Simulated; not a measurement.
A set of 12 reactions (redistribution), with CCSD(T)/CBS values in kJ/mol:

| reaction | ΔE |
| --- | --- |
| `BNBN[SiH3]` + `BO` → `BNB` + `OBN[SiH3]` | -12.2 |
| `[CH3][Al]([OH])[O][SiH3]` + `CBNC[SiH3]` → `[CH3][Al]([SiH3])[O][SiH3]` + `CBNCO` | 183.4 |
| `[NH2][Mg][Br]` + `[OH][Ge][Br]` → `[Br][Mg][Br]` + `[NH2][Ge][OH]` | -69.3 |
| `C[SiH](N)O[SiH3]` + `N[AsH]O` → `N[SiH2]O[SiH3]` + `CN[AsH]O` | 83.1 |
| `CO[SiH]` + `C[Si](N)(Cl)Cl` → `CO[Si]Cl` + `C[SiH](N)Cl` | -53.5 |
| `CN([SiH3])[SiH](O)O` + `Cl[CH2][GeH3]` → `O[SiH](O)CCl` + `C[N]([SiH3])[GeH3]` | 49.7 |
| `[SiH3][AlH][GeH3]` + `C[NH][AlH][Cl]` → `[SiH3][NH][AlH][Cl]` + `[CH3][AlH][GeH3]` | -130.2 |
| `C#C[SiH2]CCl` + `N[Si](F)(F)Cl` → `N[SiH2]CCl` + `C#C[Si](F)(F)Cl` | 20.2 |
| `C[S][SnH]([F])[F]` + `[AlH2][CH2]CI` → `[F][SnH]([F])[I]` + `CSC[CH2][AlH2]` | -79.3 |
| `B[AsH]C[SiH3]` + `C[As](C)[SiH3]` → `B[As](C)[SiH3]` + `C[AsH]C[SiH3]` | -17.0 |
| `BN[SiH2]F` + `[SiH3][SiH2]S` → `F[SiH3]` + `BN[SiH]([SiH3])S` | 9.3 |
| `C#C[SiH2]CCl` + `[SiH3][AlH][SnH3]` → `C#C[SiH2][AlH][SiH3]` + `Cl[CH2][SnH3]` | 45.5 |

Program: an electronic-structure code. Geometries: PBE0-D4/def2-TZVP. ΔE: electronic, gas phase. CCSD(T)/CBS is the MP2 limit (def2-TZVPP, def2-QZVPP) plus CCSD(T) − MP2 in def2-TZVPP, frozen cores. This one scheme is used for every species. DFT in def2-TZVPP. B3LYP here is the variant with VWN-RPA as its local correlation; programs differ in this. def2 core potentials past Kr. For As, Br, Ge, I, Mg, Sn outer-core shells are correlated without core-valence functions, which leaves a few kJ/mol of doubt a bond. Scalar relativity is left out up to krypton. Each species was taken in one conformer, which may not be the lowest. Close contacts that the SMILES don't draw, and that count in the energies: Al···S 2.49 Å in `CSC[CH2][AlH2]`; H···B 1.36 Å in `B[As](C)[SiH3]`.

(1) Give the mean, mean absolute and largest difference (level minus CCSD(T)/CBS, kJ/mol) for: PBE0-D4, B3LYP-D4, ωB97X-V, ωB97M-V, B2PLYP, PBE, PBE0, B3LYP, HF/def2-TZVPP, CCSD/def2-TZVPP, CCSD(T)/def2-TZVPP, MP2/def2-QZVPP, MP2/CBS(def2), CCSD/CBS(def2). (Best estimate.)

The largest T1 diagnostic in the set is 0.015, for `CO[SiH]` (customary mark 0.02).

CCSD(T)/CBS is a level of theory with its own doubt, and the functionals carry their triple-zeta basis error, so these figures describe this set and don't rank the functionals.

Answers

(1) The calculation gave: 
```json
{"level": "PBE0-D4", "mean": "-2.9", "mean absolute": "7.1", "largest": "-19.7"}
{"level": "B3LYP-D4", "mean": "1.7", "mean absolute": "3.8", "largest": "8.8"}
{"level": "ωB97X-V", "mean": "-1.1", "mean absolute": "2.9", "largest": "-9.9"}
{"level": "ωB97M-V", "mean": "-1.0", "mean absolute": "2.1", "largest": "-5.2"}
{"level": "B2PLYP", "mean": "1.1", "mean absolute": "3.2", "largest": "6.8"}
{"level": "PBE", "mean": "-2.9", "mean absolute": "9.9", "largest": "-25.5"}
{"level": "PBE0", "mean": "-2.7", "mean absolute": "7.1", "largest": "-20.6"}
{"level": "B3LYP", "mean": "2.2", "mean absolute": "6.4", "largest": "10.9"}
{"level": "HF/def2-TZVPP", "mean": "6.0", "mean absolute": "14.2", "largest": "57.6"}
{"level": "CCSD/def2-TZVPP", "mean": "1.7", "mean absolute": "3.6", "largest": "10.3"}
{"level": "CCSD(T)/def2-TZVPP", "mean": "0.2", "mean absolute": "2.0", "largest": "4.7"}
{"level": "MP2/def2-QZVPP", "mean": "-1.2", "mean absolute": "3.9", "largest": "14.5"}
{"level": "MP2/CBS(def2)", "mean": "-1.2", "mean absolute": "4.4", "largest": "15.8"}
{"level": "CCSD/CBS(def2)", "mean": "1.5", "mean absolute": "2.5", "largest": "10.5"}
```

Wall-clock times of runs on species here (3 to 15 atoms): PBE0-D4/def2-TZVPP single point (47 runs), 0.55 to 20 s each on 2 to 4 threads, plus one NVIDIA H100 GPU for 2 of the runs; wB97X-V/def2-TZVPP single point (47 runs), 2 to 51 s each on 2 to 4 threads, plus one NVIDIA H100 GPU for 2 of the runs; wB97M-V/def2-TZVPP single point (47 runs), 2.7 to 74 s each on 2 to 4 threads, plus one NVIDIA H100 GPU for 2 of the runs; MP2/def2-QZVPP single point (43 runs), 3.5 to 84 s each on 2 to 4 threads, plus one NVIDIA H100 GPU for 3 of the runs; CCSD(T)/def2-QZVPP single point (4 runs), 6.5 to 40 s each on 2 threads, plus one NVIDIA H100 GPU for 2 of the runs; PBE0-D4/def2-TZVP vibrational analysis (33 runs), 7.5 s to 9.5 min each on 2 to 4 threads, plus one NVIDIA H100 GPU for 2 of the runs. They ran on various AMD EPYC, Arm Neoverse and Intel Xeon processors (where recorded). Some hosts and some GPUs were shared, and the program was a development build.
